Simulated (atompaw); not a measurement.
**PBEsol PAW (atompaw) dataset for Kr, scalar-relativistic all-electron reference.**

Kr, PAW, made with atompaw 4.2.0.5 (PBEsol, scalar-relativistic). Core [Ne], reference 3s2 3p6 3d10 4s2 4p4.5 (charge +1.5). Waves: 3s (bound); 4s (bound); 3p (bound); 4p (bound); 3d (bound); 3d channel at -4.55 Ry. Local part: bessel scheme, radius 0.65 bohr. Core correction: smooth core density matched at 0.70 bohr. Augmentation charge: sinc compensation charge, radius 0.65 bohr; PAW radius 0.85 bohr; waves and projectors: bloechl.

Problem. Is a potential produced?

Solution. No. atompaw 4.2.0.5 stopped with "atompaw: terminating projector 1000": the iteration for the Blöchl projector did not settle.

The atompaw run behind this lasted 1.6 s of wall time on one thread (processor not recorded).
